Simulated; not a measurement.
Neutral praseodymium, configuration [Xe] 4f3 6s2.

All-electron calculation, scalar-relativistic Kohn-Sham, BP86, spin-polarised, spherical densities, point nucleus; open shells are filled with parallel spins first (spin-orbit coupling, left out, can overturn this in heavy ions). Program: a radial shooting solver on a logarithmic mesh with Libxc functionals.

Energy parts (eV):
part                      energy
total                 -251400.72
kinetic                267020.84
electron-nucleus      -609913.93
Hartree                 97404.17
exchange-correlation    -5911.79

Orbitals (lengths in bohr, moments of r in powers of bohr; r(90%) holds 90 % of the orbital's charge):
\begin{tabular}{lrrrrr}
orbital & occ. & eigenvalue (eV) & <r^2> & r(90%) & <r> \\ \hline
1s up & 1 & -41823.91 & 0.0007894 & 0.0435 & 0.02409 \\
1s down & 1 & -41823.91 & 0.0007894 & 0.0435 & 0.02409 \\
2s up & 1 & -6727.988 & 0.01253 & 0.159 & 0.1030 \\
2s down & 1 & -6727.984 & 0.01253 & 0.159 & 0.1030 \\
2p up & 3 & -6019.865 & 0.01000 & 0.147 & 0.09054 \\
2p down & 3 & -6019.863 & 0.01000 & 0.147 & 0.09054 \\
3s up & 1 & -1451.604 & 0.08475 & 0.400 & 0.2724 \\
3s down & 1 & -1450.905 & 0.08470 & 0.399 & 0.2723 \\
3p up & 3 & -1227.341 & 0.08479 & 0.405 & 0.2705 \\
3p down & 3 & -1226.645 & 0.08472 & 0.405 & 0.2704 \\
3d up & 5 & -912.4449 & 0.07219 & 0.387 & 0.2476 \\
3d down & 5 & -911.9048 & 0.07211 & 0.386 & 0.2474 \\
4s up & 1 & -289.1472 & 0.4373 & 0.894 & 0.6226 \\
4s down & 1 & -287.1494 & 0.4370 & 0.894 & 0.6223 \\
4p up & 3 & -215.9128 & 0.4947 & 0.960 & 0.6596 \\
4p down & 3 & -213.8916 & 0.4944 & 0.959 & 0.6593 \\
4d up & 5 & -111.2145 & 0.6144 & 1.09 & 0.7276 \\
4d down & 5 & -109.1684 & 0.6145 & 1.09 & 0.7275 \\
4f up & 3 & -1.9318 & 2.011 & 2.11 & 1.182 \\
4f down & 0 & -0.2124 & 2.963 & 2.44 & 1.329 \\
5s up & 1 & -39.6072 & 2.541 & 2.16 & 1.503 \\
5s down & 1 & -38.2505 & 2.582 & 2.18 & 1.515 \\
5p up & 3 & -21.9289 & 3.526 & 2.58 & 1.761 \\
5p down & 3 & -20.8760 & 3.614 & 2.62 & 1.782 \\
6s up & 1 & -3.6532 & 22.23 & 6.51 & 4.430 \\
6s down & 1 & -3.4925 & 23.18 & 6.65 & 4.525 \\
\end{tabular}

The highest occupied level is 4f up at -1.932 eV. Spin moment in Bohr magnetons: 3. For comparison, the ionisation energy in NIST's Atomic Spectra Database is 5.470 eV (semi-empirical). In exact Kohn-Sham theory the highest level is minus the ionisation energy, but local and semilocal functionals leave it too shallow, through self-interaction and a potential that decays too fast; potentials with the right tail come closer. Summed over all electrons, <r^2> = 89.46 bohr^2, which gives a Langevin (diamagnetic) susceptibility term of -70.9 x 10^-6 cm^3/mol.

Time and hardware: the calculation behind this took 0.35 s of wall time on one thread (processor not recorded).
